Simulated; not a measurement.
Sg2+, configuration [Rn] 5f14 6d3 7s1. Calculated with a radial shooting solver on a logarithmic mesh with Libxc functionals: Dirac Kohn-Sham, LDA (Slater exchange, Perdew-Wang correlation), spin-unpolarised, spherical densities, finite nucleus; open shells fill j = l - 1/2 first; Fermi nuclear charge, rms radius 5.97 fm (estimated from 0.836 A^(1/3) + 0.57 fm).

Unscreened Slater integrals over Kohn-Sham orbitals (cm^-1). Large and small components are both included. Empty in this configuration: 6d5/2.

integral,value
"F0(6d3/2,6d3/2)",98988
"F2(6d3/2,6d3/2)",52447
"F0(6d3/2,7s1/2)",82407
"G2(6d3/2,7s1/2)",29656
"F0(6d3/2,5f7/2)",123700
"F2(6d3/2,5f7/2)",37698
"G3(6d3/2,5f7/2)",13633
"G5(6d3/2,5f7/2)",10558
"F0(6d3/2,5f5/2)",124120
"F2(6d3/2,5f5/2)",36724
"G1(6d3/2,5f5/2)",15387
"G3(6d3/2,5f5/2)",12660
"F0(6d3/2,6d5/2)",95931
"F2(6d3/2,6d5/2)",50679
"G2(6d3/2,6d5/2)",50482
"G4(6d3/2,6d5/2)",33562
"F0(7s1/2,7s1/2)",73972
"F0(7s1/2,5f7/2)",93607
"G3(7s1/2,5f7/2)",4691.2
"F0(7s1/2,5f5/2)",93819
"G3(7s1/2,5f5/2)",4489.7
"F0(7s1/2,6d5/2)",80903
"G2(7s1/2,6d5/2)",32331
"F0(5f7/2,5f7/2)",226970
"F2(5f7/2,5f7/2)",113940
"F4(5f7/2,5f7/2)",75127
"F6(5f7/2,5f7/2)",55480
"F0(5f7/2,5f5/2)",230030
"F2(5f7/2,5f5/2)",115480
"F4(5f7/2,5f5/2)",76177
"G2(5f7/2,5f5/2)",115210
"G4(5f7/2,5f5/2)",76029
"G6(5f7/2,5f5/2)",56169
"F0(5f7/2,6d5/2)",117230
"F2(5f7/2,6d5/2)",33463
"F4(5f7/2,6d5/2)",16512
"G1(5f7/2,6d5/2)",13522
"G3(5f7/2,6d5/2)",11209
"G5(5f7/2,6d5/2)",8756.3
"F0(5f5/2,5f5/2)",233230
"F2(5f5/2,5f5/2)",117200
"F4(5f5/2,5f5/2)",77378
"F0(5f5/2,6d5/2)",117580
"F2(5f5/2,6d5/2)",32547
"F4(5f5/2,6d5/2)",15811
"G1(5f5/2,6d5/2)",12236
"G3(5f5/2,6d5/2)",10380
"G5(5f5/2,6d5/2)",8170.6
"F0(6d5/2,6d5/2)",93190
"F2(6d5/2,6d5/2)",49383
"F4(6d5/2,6d5/2)",32803

Cost: the run behind this took 0.25 s of wall time on one thread (processor not recorded).
